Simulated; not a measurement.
Reaction (formal exchange of groups at a Ga–C bond): `C[O][Ga]([OH])[CH2][SiH3]` + tert-butanol → `C[O][Ga]([OH])[OH]` + `CC(C)(C)C[SiH3]`

Isolated molecules relaxed with PBE0-D4/def2-TZVP; ΔE leaves out vibrations. CCSD(T)/CBS adds triple-zeta CCSD(T) − MP2 to the extrapolated MP2 energy (def2 sets, frozen cores). Functionals use def2-TZVPP. B3LYP here is the variant with VWN-RPA as its local correlation; programs differ in this. For Ga outer-core shells are correlated without core-valence functions, which leaves a few kJ/mol of doubt a bond. Scalar relativity is left out up to krypton. Each species was taken in one conformer, which may not be the lowest.

Question: Is it downhill or uphill in electronic energy at CCSD(T)/CBS, and by how much? (Estimate.)

Answer: The calculation gave: Downhill: ΔE = -14.4 kcal/mol.

Question: What do these levels give: PBE-D4, PBE0-D4, B3LYP-D4, ωB97X-V, ωB97M-V, B2PLYP, PBE, PBE0, MP2/def2-TZVPP, HF/def2-QZVPP, HF/CBS(def2), MP2/CBS(def2)? (An estimate is asked.)

Answer: The calculation gave: PBE-D4 -12.7, PBE0-D4 -13.3, B3LYP-D4 -13.6, ωB97X-V -14.1, ωB97M-V -13.8, B2PLYP -14.1, PBE -11.5, PBE0 -12.2, MP2/def2-TZVPP -17.6, HF/def2-QZVPP -13.5, HF/CBS(def2) -13.6, MP2/CBS(def2) -16.3 kcal/mol.

Largest T1 diagnostic among the species: 0.014.

In def2-TZVPP, CCSD(T) changes the Hartree–Fock value by −2.4 kcal/mol (the triples alone add −0.2 kcal/mol) and MP2 changes it by −4.3 kcal/mol. The D4 term adds −1.8 kcal/mol with B3LYP and −1.1 kcal/mol with PBE0; it sums over pairs of atoms, weighted by their polarisabilities, and B3LYP, whose exchange is more repulsive, gets the larger term.

Wall times of runs on species here (10 to 20 atoms): PBE-D4/def2-TZVPP single point (4 runs), 2.9 to 4.8 s each on 2 to 4 threads, plus one NVIDIA H100 GPU for 2 of the runs; PBE0-D4/def2-TZVP vibrational analysis, 2.2 min on one NVIDIA H100 GPU, with 2 threads. They ran on AMD EPYC 7R13 or Arm Neoverse V1. The hosts and some GPUs were shared with other jobs. The program was a development build.
